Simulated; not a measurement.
CH4Ge, SMILES `[CH3][GeH]` (charge 0, multiplicity 3).

Cartesian coordinates (Å):
```xyz
6

C     -0.6436     0.0009    -0.0205
Ge     1.2191    -0.5536    -0.3579
H     -0.8471    -0.0403     1.0502
H     -1.3188    -0.6769    -0.5409
H     -0.7936     1.0147    -0.3938
H      2.3839     0.2552     0.2629
```
Charge 0, spin multiplicity 3 (the triplet of methylgermylene, whose ground state is a singlet).

**Question.** Give the CASSCF energy and the corrected energy for frozen-core SC-NEVPT2@CASSCF(2e,2o)/cc-pVTZ // PBE0-D3(BJ)/def2-TZVP run with an electronic-structure code.

**Answer.** 
```
Quantity                     Value
-------------------  -------------
CASSCF energy        -2115.5537 Ha
corrected energy     -2115.8939 Ha
```
